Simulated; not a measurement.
Reactions of C2H5BBrCl (`CBC(Cl)Br`).

Gas-phase electronic energies from the program, PBE0-D4/def2-TZVP geometries. CBS: MP2 limit from def2 TZ/QZ plus the TZ coupled-cluster correction, frozen cores. This one scheme is used for every species. Functionals use def2-TZVPP. For Br, Ge outer-core shells are correlated without core-valence functions, which leaves a few kJ/mol of doubt a bond. Scalar relativity is left out up to krypton. One conformer a species, not always the lowest. Close contacts that the SMILES don't draw, and that count in the energies: Br···B 2.46 Å in `CBC(Cl)Br`.

```
                                                   reaction  B2PLYP (eV)  PBE-D4 (eV)
                     `CBC(Cl)Br` + HCl → `ClC(Cl)Br` + `BC`         1.13         1.19
        `CBC(Cl)Br` + `CB[SiH3]` → `CBB(C)[SiH3]` + `ClCBr`         0.26         0.20
   `CBC(Cl)Br` + `[GeH3][Br]` → `C[BH][GeH3]` + `ClC(Br)Br`         2.02         1.93
`CBC(Cl)Br` + `O[SiH2][SiH3]` → `CBO[SiH2][SiH3]` + `ClCBr`        -1.24        -1.08
          `CBC(Cl)Br` + `O[SiH2]F` → `CBO[SiH2]F` + `ClCBr`        -1.23        -1.03
          `CBC(Cl)Br` + `OC1=CB1` → `CBC1=CB1` + `OC(Cl)Br`        -0.12        -0.07
        `CBC(Cl)Br` + `C=CN(C)C` → `CBN(C)C` + `C=CC(Cl)Br`        -1.27        -1.12
                    `CBC(Cl)Br` + `C=N` → `C=NBC` + `ClCBr`        -0.99        -0.98
```

Give the CCSD(T)/CBS values in the same order. (Best estimate.)

The program gave: 1.18, 0.30, 1.97, -1.17, -1.14, -0.06, -1.30, -0.84 eV.

Largest T1 diagnostic: 0.014, for `C=NBC`.

Wall-clock times of runs on species here (2 to 15 atoms): PBE-D4/def2-TZVPP single point (22 runs), 0.25 to 5.5 s each on 2 to 4 threads; PBE0-D4/def2-TZVP vibrational analysis (19 runs), 1.5 s to 4.1 min each on 2 to 4 threads, plus one NVIDIA H100 GPU for one of the runs. They ran on various AMD EPYC, Arm Neoverse and Intel Xeon processors (where recorded). Some hosts and some GPUs were shared with other jobs. The program was a development build.
